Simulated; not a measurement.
Kinetic energies: the exact non-interacting value of the Kohn-Sham orbitals and orbital-free approximations, in hartree. Species: Tl2+ [Xe] 4f14 5d10 6s1; Ga3+ [Ar] 3d10; Kr [Kr]. Method: non-relativistic Kohn-Sham, exchange-only B88, spin-polarised, spherical densities, point nucleus; computed with a radial shooting solver on a logarithmic mesh with Libxc functionals. Every spin shell is full or empty, so the densities are truly spherical. Functionals are evaluated on that one density, not self-consistently.

functional,Tl2+,Ga3+,Kr
exact,18961.2,1921.44,2752.10
Thomas-Fermi,18089,1801.0,2590.4
von Weizsacker,6684.7,938.74,1275.2
TF + vW/9,18832,1905.3,2732.1
TF + vW/5,19426,1988.7,2845.5
LC94,18965,1919.8,2753.1
revAPBEK,18996,1926.0,2761.1
LKT,21964,2365.5,3351.2
DePristo-Kress,18924,1918.0,2750.0
Ernzerhof,18872,1912.7,2741.5

Run times: 3 timed runs behind this needed 0.17 to 0.31 s of wall time each, on one thread (processor not recorded).
